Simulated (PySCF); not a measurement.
Lowest empty level (eV) of eight compounds of closed-shell metals: PBE beside B3LYP, computed with PySCF for isolated molecules in the bases named; differences from unrounded values. The eight are the first of their class met in an unordered collection, after screening for sound electronic states; none was chosen by its value. Each molecule has one DFT geometry for both levels.

```
molecule                                                                                                                                        basis  B3LYP
-----------------------------------------------------------------------------------------------------------------------------------------  ----------  -----
Al(AsH2)2(H) (AlAs2H5), SMILES [AsH2][AlH][AsH2]                                                                                           def2-TZVPD  -1.86
Ga(F)(Me)(OH) (CH4FGaO), SMILES [OH][Ga]([CH3])[F]                                                                                          def2-TZVP  -0.77
Be(SMe)(OSiH3) (CH6BeOSSi), SMILES C[S][Be][O][SiH3]                                                                                        def2-TZVP  -0.67
Ga(H)(Cl)(OMe) (CH4ClGaO), SMILES C[O][GaH][Cl]                                                                                             def2-TZVP  -1.43
Ga(Br)2(NH2) (Br2GaH2N), SMILES [Br][Ga]([Br])[NH2]                                                                                         def2-TZVP  -1.61
Al(Cl)(OMe)(NH2) (CH5AlClNO), SMILES [O](C)[Al]([NH2])[Cl]                                                                                  def2-TZVP  -0.58
Ga(H)(F)2(AsH3) (AsF₂GaH₄), SMILES [AsH3].[F][GaH][F] (of its parts, which are bonded in the computed structure), neutral, multiplicity 1   def2-TZVP  -0.81
Al(OH)3(PH3) (AlH6O3P), SMILES P.[OH][Al]([OH])[OH] (of its parts, which are bonded in the computed structure), neutral, multiplicity 1     def2-TZVP  -0.19
```

**Question.** Estimate the PBE values and say how PBE differs from B3LYP over the set. (An estimate is asked for; the answer gives what the named calculation found.)

**Answer.** 
| molecule | PBE | difference |
|---|---|---|
| Al(AsH2)2(H) (AlAs2H5), SMILES [AsH2][AlH][AsH2] | -2.42 | -0.57 |
| Ga(F)(Me)(OH) (CH4FGaO), SMILES [OH][Ga]([CH3])[F] | -1.30 | -0.53 |
| Be(SMe)(OSiH3) (CH6BeOSSi), SMILES C[S][Be][O][SiH3] | -1.21 | -0.54 |
| Ga(H)(Cl)(OMe) (CH4ClGaO), SMILES C[O][GaH][Cl] | -1.92 | -0.50 |
| Ga(Br)2(NH2) (Br2GaH2N), SMILES [Br][Ga]([Br])[NH2] | -2.20 | -0.59 |
| Al(Cl)(OMe)(NH2) (CH5AlClNO), SMILES [O](C)[Al]([NH2])[Cl] | -1.15 | -0.56 |
| Ga(H)(F)2(AsH3) (AsF₂GaH₄), SMILES [AsH3].[F][GaH][F] (of its parts, which are bonded in the computed structure), neutral, multiplicity 1 | -1.40 | -0.60 |
| Al(OH)3(PH3) (AlH6O3P), SMILES P.[OH][Al]([OH])[OH] (of its parts, which are bonded in the computed structure), neutral, multiplicity 1 | -0.88 | -0.70 |
PBE lies below B3LYP in 8 and above it in 0 of the eight; the mean signed difference is -0.57 and the largest -0.70 eV.
